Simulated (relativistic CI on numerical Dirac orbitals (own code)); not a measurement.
One change at a time: W IV

Base calculation: Dirac-Coulomb-Breit CI, separate exchange-only KLI orbitals for each configuration, model QED (radiative potential, 1s self-energy scaled to tabulated hydrogen-like ionisation energies), valence Slater integrals scaled by 0.85, P86 correlation energy added to each configuration.

Configuration list (outside the closed core [Kr] 4d10 4f14 5s2): 5p⁶5d³, 5p⁶5d²6s, 5p⁶5d²6p, 5p⁶5d²5f, 5p⁶5d6s6p, 5p⁶5d²5g, 5p⁶5d²6d, 5p⁶5d²7s, 5p⁶5d²7p, 5p⁵5d⁴, 5p⁶5d²8s, 5p⁶5d²7d, 5p⁶5d²6f, 5p⁶5d²8p, 5p⁶5d5f6s, 5p⁶5d²8d, 5p⁶5d6p7s, 5p⁵5d³5f, 5p⁵5d³5g, 5p⁶5d6s², 5p⁶6s²6p, 5p⁶5f6s², 5p⁶5g6s², 5p⁶6s²6d, 5p⁶6s²7s, 5p⁶5d5f², 5p⁶5f²6s, 5p⁶5f²6p, 5p⁶5f³, 5p⁶5f²5g, 5p⁶5f²6d, 5p⁶5f²7s, 5p⁶5d6p², 5p⁶6s6p², 5p⁶6p³, 5p⁶5f6p², 5p⁶5g6p², 5p⁶6p²6d, 5p⁶6p²7s, 5p⁶5d6s7s, 5p⁶6s6p7s, 5p⁶5f6s7s, 5p⁶5g6s7s, 5p⁶6s6d7s, 5p⁶6s7s², 5p⁶5d5g², 5p⁶5g²6s, 5p⁶5g²6p, 5p⁶5f5g², 5p⁶5g³, 5p⁶5g²6d, 5p⁶5g²7s, 5p⁶5d5g6s, 5p⁶5g6s6p, 5p⁶5f5g6s, 5p⁶5g6s6d, 5p⁶5d5f6p, 5p⁶5f6s6p, 5p⁶5f5g6p, 5p⁶5f6p6d, 5p⁶5f6p7s. Double excitations out of closed p, d and f shells are left out; levels of such configurations are missing from the list, as are those of other unlisted configurations, and high levels can miss mixing partners. Some configurations lack a mixing partner that the ground configuration has, which tends to put them too high.

Variants: (1) self-excluded LDA correlation estimate; (2) valence Slater integrals scaled by 0.75; (3) configuration mixing switched off; (4) one mean potential for all configurations. Shifts of the energy above 5p⁶5d³ ⁴F3/2, in cm⁻¹, for the lowest level and the next 13 that come first among the levels of their name and hold over 55 % of one term.

| Level | Base | Δ(1) | Δ(2) | Δ(3) | Δ(4) | Measured | Base less measured |
| --- | --- | --- | --- | --- | --- | --- | --- |
| 5p⁶5d³ ⁴F3/2 | 0.0 | 0.0 | 0.0 | 0.0 | 0.0 | 0.0 | 0.0 |
| 5p⁶5d³ ⁴F5/2 | 2985.2 | -0.3 | +99.9 | -79.0 | -68.8 | 3537.5 | -552.3 |
| 5p⁶5d³ ⁴F7/2 | 5888.2 | -0.1 | +50.0 | -64.8 | -112.8 | 6744.6 | -856.4 |
| 5p⁶5d³ ⁴F9/2 | 8354.2 | +0.1 | -141.0 | +19.3 | -125.2 | 9256.4 | -902.2 |
| 5p⁶5d³ ⁴P1/2 | 11955.4 | +1.3 | -967.4 | +557.0 | -59.1 | 11772.9 | +182.5 † |
| 5p⁶5d³ ²G7/2 | 14670.8 | +1.0 | -893.8 | +516.9 | -98.3 | 15260.9 | -590.1 |
| 5p⁶5d³ ⁴P5/2 | 16704.0 | +0.2 | -1064.1 | -19.3 | -131.9 | 17189.9 | -485.9 |
| 5p⁶5d³ ²P1/2 | 17982.4 | +3.5 | -927.1 | +2089.9 | -155.5 | 18364.8 | -382.3 † |
| 5p⁶5d³ ²H11/2 | 21202.3 | +0.3 | -1400.2 | +195.8 | -123.4 | 22223.1 | -1020.8 |
| 5p⁶5d³ ²D5/2 | 22302.2 | +4.4 | -1297.0 | +1214.9 | -166.7 | 22766.4 | -464.2 |
| 5p⁶5d³ ²F5/2 | 28095.1 | +7.8 | -2251.9 | +1783.4 | -82.8 | 27937.6 | +157.5 |
| 5p⁶5d³ ²F7/2 | 28268.0 | +5.0 | -2192.1 | +1453.1 | -109.0 | 28412.1 | -144.1 |
| 5p⁶5d²6s ⁴F3/2 | 37893.5 | +96.0 | -540.0 | -1626.4 | -7.6 | 32692.4 | +5201.1 |
| 5p⁶5d²6s ⁴F5/2 | 40017.7 | +95.7 | -729.3 | -1670.8 | +15.9 | 35093.8 | +4923.9 |

† marks a pair whose pairing or tabulated value may be wrong. The reasons (energies in cm⁻¹) are:
- Under 70 % of the computed level belongs to the term named: 5p⁶5d³ ⁴P1/2 (62 %), 5p⁶5d³ ²P1/2 (58 %).

Correlation outside the listed configurations is missing or only estimated. Rates and lifetimes follow the computed energies, as ν³ (E1, M1) or ν⁵ (E2), and can be off by large factors. Over the whole run, shown here or not, 43 excited levels up to 115423 cm⁻¹ could be paired with measured ones (the extract of the measured tables used here holds 66 up to that energy). Computed and measured energies differ by 3597 cm⁻¹ on average and 24956 at most. Of these pairs 14 are doubtful; for the other 29 the mean difference is 3046 cm⁻¹ and the largest 7373. Even a pair in which no doubt was found can be wrongly paired or wrongly tabulated, most likely where its miss stands apart from the others of its configuration. Levels without a partner can miss by more.

The 5 pairs that miss most, in cm⁻¹ above the ground level. Purity is the weight of the leading LS term in the computed level. A pair is called doubtful where the pairing or the tabulated value may be wrong.

| Level | Measured | Computed | Miss | Purity (%) | Paired by | Pairing |
| --- | --- | --- | --- | --- | --- | --- |
| 5p⁶5d³ ²D3/2 | 18519 | 43475 | +24956 | 97 | term and order | doubtful: the name repeats in the configuration |
| 5p⁶5d²6s ⁴F3/2 | 32692 | 37893 | +5201 | 95 | term | no doubt found |
| 5p⁶5d6s² ²D3/2 | 87172 | 94545 | +7373 | 94 | term | no doubt found |
| 5p⁶5d6s² ²D5/2 | 94725 | 101530 | +6805 | 95 | term | no doubt found |
| 5p⁶5d²6p ²G°7/2 | 108872 | 114509 | +5637 | 56 | term and parent | doubtful: the computed level holds only 56 % of that term |

Measured levels: as listed in J. Phys. B 45, 035001 (2012).

Ionisation energy from one configuration of each of the two ions, the ground ones as tabulated or assumed: base 37.89 eV; self-excluded LDA correlation estimate 38.18 eV; valence Slater integrals scaled by 0.75 37.81 eV. The NIST ASD value (semi-empirical) is 38.2 ± 0.4 eV.

LS names give the leading component of a level, which can be under half, so a name can repeat, a term be missing and a line seem to break the LS rules.

Timing: 5 timed runs behind this took 4 to 9.5 s of wall time each (median 9.4 s), on one thread of AMD EPYC 9R45 (Zen 5). The hosts were shared with other jobs.
